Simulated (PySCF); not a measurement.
In(H)2(F)(HOMe) (CH6FInO), SMILES CO.[InH2][F] (of its parts, which are bonded in the computed structure), neutral, multiplicity 1.

The structure is a stationary point at r2SCAN-D4/def2-SVP. The def2 effective core potentials stand for the cores of In; spin–orbit coupling is left out.

All values below come from ωB97X/def2-TZVP in PySCF.

Gas-phase values at a fixed geometry.

Computed frontier levels, gap, dipole moment and polarisability:
```yaml
highest_occupied_level: -10.82 eV
lowest_empty_level: 0.98 eV
orbital_gap: 11.80 eV
dipole_moment: 2.91 D
quadrupole, principal values (traceless, Buckingham form, about the centre of nuclear charge): -6.83, -4.75, 11.58 D·Å
mean_static_polarisability: 53.8 bohr³ (7.97 Å³)
polarisability_principal_values: 47.6, 53.1, 60.6 bohr³
```
